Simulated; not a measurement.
Results of a calculation; reference values are marked as such.
Species: Es2+. Configuration: [Rn] 5f11. Level of theory: scalar-relativistic Kohn-Sham, SOGGA, spin-unpolarised, spherical densities, point nucleus (a radial shooting solver on a logarithmic mesh with Libxc functionals).

Radial electron density D(r) = 4 pi r^2 rho(r):

| r (bohr) | D(r) (e/bohr) |
|---|---|
| 0.001645 | 58.20 |
| 0.002194 | 77.40 |
| 0.00295 | 99.79 |
| 0.003934 | 121.5 |
| 0.005289 | 139.3 |
| 0.007111 | 146.9 |
| 0.009485 | 142.1 |
| 0.01275 | 130.7 |
| 0.01714 | 129.0 |
| 0.02287 | 151.2 |
| 0.03074 | 187.5 |
| 0.04133 | 197.1 |
| 0.05513 | 169.3 |
| 0.07412 | 161.1 |
| 0.09886 | 191.2 |
| 0.1329 | 172.3 |
| 0.1787 | 125.1 |
| 0.2383 | 141.3 |
| 0.3204 | 120.8 |
| 0.4308 | 61.29 |
| 0.5746 | 50.24 |
| 0.7725 | 40.41 |
| 1.039 | 23.61 |
| 1.385 | 13.97 |
| 1.863 | 6.307 |
| 2.484 | 1.730 |
| 3.34 | 0.2432 |
| 4.49 | 0.01711 |

D(r) has 4 maxima, at r = 0.00728, 0.0379, 0.107, 0.260 bohr, and minima at 0.0153, 0.0668, 0.187 bohr, inside which lie 1.82, 10.69, 30.31 electrons.

The calculation behind this took 0.18 s of wall time on one thread (processor not recorded).
